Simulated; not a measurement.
C8H24N4Ti⁻, that is Ti(NMe2)4 with one electron more. Charge -1, multiplicity 2. Geometry r2SCAN-D4/def2-SVP; atoms count from 1.

```xyz
37

Ti    0.000   -0.001    0.002
N     1.529   -1.168    0.531
C     2.532   -0.769    1.474
C     1.571   -2.577    0.278
H     2.465   -1.311    2.453
H     2.447    0.311    1.692
H     3.577   -0.950    1.109
H     0.760   -2.868   -0.414
H     2.536   -2.912   -0.186
H     1.458   -3.202    1.202
N     0.667    1.875   -0.115
C    -0.193    3.020   -0.053
C     1.978    2.222   -0.578
H     0.160    3.798    0.673
H    -1.210    2.721    0.261
H    -0.292    3.557   -1.032
H     2.609    1.319   -0.660
H     1.980    2.720   -1.583
H     2.511    2.936    0.103
N    -1.493   -0.041    1.324
C    -2.476   -1.083    1.366
C    -1.517    0.759    2.512
H    -2.373   -1.758    2.255
H    -2.404   -1.717    0.464
H    -3.527   -0.695    1.413
H    -0.721    1.523    2.477
H    -2.489    1.301    2.658
H    -1.368    0.167    3.453
N    -0.703   -0.664   -1.743
C    -2.032   -0.403   -2.211
C     0.138   -1.168   -2.788
H    -2.070    0.314   -3.072
H    -2.649    0.026   -1.401
H    -2.560   -1.324   -2.574
H     1.168   -1.317   -2.416
H    -0.209   -2.154   -3.197
H     0.201   -0.489   -3.678
```

Single mean-field runs in def2-TZVP are fitted with def2-universal-jkfit. The highest occupied level of the relaxed charge -1 doublet lies above zero (up to 0.17 eV). Energy differences disagree on whether the electron is bound (positive means bound): 0.27 eV (each at its own geometry, to the charge 0 singlet, at PBE0-D4/def2-TZVP), but -0.09 eV at PBE-D4/def2-TZVP. No other spin state of charge -1 was run.

(1) Estimate the Mulliken populations of the heavy atoms from the PBE0/def2-TZVP orbitals of the program.

(2) Where does the spin sit?

(3) And the Mayer bond orders between bonded heavy atoms (over 0.3)?

## Answers

(1) 
```tsv
atom	charge (e)	spin (α − β)	d electrons
Ti1	0.89	1.11	2.43
N2	-0.45	-0.03	–
C3	-0.27	0.00	–
C4	-0.27	0.00	–
N11	-0.45	-0.03	–
C12	-0.27	0.00	–
C13	-0.27	0.00	–
N20	-0.45	-0.03	–
C21	-0.27	0.00	–
C22	-0.27	0.00	–
N29	-0.45	-0.03	–
C30	-0.27	0.00	–
C31	-0.27	0.00	–
```
Mulliken values and Mayer orders depend strongly on the basis.

(2) Summed by element: Ti 1.11, N -0.11, C 0.01, H -0.02, of 1 unpaired in all. Largest on single atoms: Ti1 1.11, N29 -0.03, N11 -0.03.

(3) Ti1–N2 0.80 (1.99 Å); Ti1–N11 0.81 (2.00 Å); Ti1–N20 0.80 (1.99 Å); Ti1–N29 0.81 (2.00 Å); N2–C3 1.01 (1.43 Å); N2–C4 1.01 (1.43 Å); N11–C12 1.01 (1.43 Å); N11–C13 1.01 (1.43 Å); N20–C21 1.01 (1.43 Å); N20–C22 1.01 (1.43 Å); N29–C30 1.01 (1.43 Å); N29–C31 1.01 (1.43 Å).
